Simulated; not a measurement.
The numbers below are computed, except where a source is named.
Polarisability of the mendelevium ion Md2+, [Rn] 5f13, at imaginary frequency. Level of theory: scalar-relativistic Kohn-Sham, PBE, spin-unpolarised, spherical densities, finite nucleus; Fermi nuclear charge, rms radius 5.89 fm (estimated from 0.836 A^(1/3) + 0.57 fm) (a radial shooting solver on a logarithmic mesh with Libxc functionals). Response by self-consistent Sternheimer equations with the Hartree and adiabatic LDA kernel, the relativistic mass of each level held fixed and spin-orbit coupling left out.

w (hartree)  alpha1(iw) (bohr^3)
0.00266                    9.282
0.0143                     9.276
0.0360                     9.244
0.0697                     9.141
0.118                      8.905
0.186                      8.472
0.280                      7.830
0.413                      7.026
0.605                      6.088
0.892                      4.988
1.35                       3.725
2.12                       2.432
3.59                       1.315
6.94                      0.5238
17.5                      0.1188

Static values: alpha1 = 9.282 bohr^3 (1.376 angstrom^3; uncoupled 22.53). C6 = 66.23, triple-dipole C9 = 395.5 atomic units. One-pole (London) frequency 4 C6 / (3 alpha1^2) = 1.025 hartree, against 0.747 for minus the highest occupied eigenvalue.

Cost: the run behind this needed 1.3 s of wall time on one thread (processor not recorded).
